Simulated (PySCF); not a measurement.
PySCF was given this input:
```python
from pyscf import gto, scf, dft

mol = gto.M(
    atom='''
C     0.685555    0.025060   -0.033260
O    -0.671254   -0.121865   -0.005443
H    -1.098199    0.739235   -0.058755
H     1.128206    0.974578    0.202513
H     1.226693   -0.889257    0.099351
''',
    basis='6-311++g**',
    charge=0,
    spin=1,
    verbose=5,
)

mf = dft.UKS(mol)
mf.xc = 'pbe0'
mf = mf.density_fit(auxbasis='def2-universal-jkfit')
mf.kernel()
mf.analyze()
```

Task: Predict the total energy from DF-PBE0/6-311++G** in PySCF.

Result: -114.966923 Ha

Task: Predict the number of basis functions from DF-PBE0/6-311++G**.

Result: 65

Task: Predict the dipole moment from DF-PBE0/6-311++G**.

Result: 1.64 D

Task: Estimate the nuclear repulsion energy that DF-PBE0/6-311++G** returns for this input.

Result: 35.3490 Eh

Task: What is the computed <S^2> (DF-PBE0/6-311++G**)?

Result: 0.754

Task: What HOMO energy does DF-PBE0/6-311++G** give?

Result: -5.28 eV

These values belong to the state on which the SCF converged, which isn't shown to be the lowest.
